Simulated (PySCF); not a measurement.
Molecule: `N#C[SiH2]O`, CH3NOSi.

Bonds (- single, = double, # triple, : aromatic): N1#C2 1.160 Å, C2-Si3 1.867 Å, Si3-O4 1.651 Å. Si3 carries H5, H6; O4 carries H7.

Spin–spin couplings on one PBE0-D3(BJ)/def2-SVP geometry, PySCF, gas phase, non-relativistic, equivalent pairs averaged; isotopes ²⁹Si, ¹H, ¹⁷O, ¹³C, ¹⁵N; functional B3LYP.

Task: How do the couplings (Hz) change with the basis set? Times are CPU seconds on 1 thread of an Arm Neoverse V1, shared host. Far from the basis limit: pcJ-0, 6-31G*, def2-TZVP, cc-pVTZ.

Result: 
```tsv
basis set	functions	¹J(Si3,H5)	¹J(O4,H7)	¹J(Si3,O4)	¹J(C2,Si3)	¹J(N1,C2)	²J(H5,H6)	²J(C2,H5)	core-s
pcJ-0	65	-264.5	-55.0	-54.0	-51.5	3.7	15.3	13.5	4.8
6-31G*	66	-226.2	-83.8	-15.2	-67.7	-15.1	14.4	11.7	4.8
pcJ-1	142	-278.6	-91.6	-33.0	-70.2	-14.1	18.0	15.3	11
def2-TZVP	148	-219.8	-82.5	-29.2	-57.2	-11.0	14.7	14.7	12
cc-pVTZ	166	-205.2	-69.3	-25.9	-61.6	-44.5	13.9	13.2	14
aug-cc-pVTZ-J	266	-277.3	-94.6	-31.0	-67.6	-12.6	19.4	16.0	29
pcJ-2	279	-279.2	-93.8	-31.5	-68.2	-13.0	18.9	15.7	36
```

The Fermi-contact term samples the wavefunction at the nucleus, which is why sets with added tight s functions (names with J) are made for couplings.
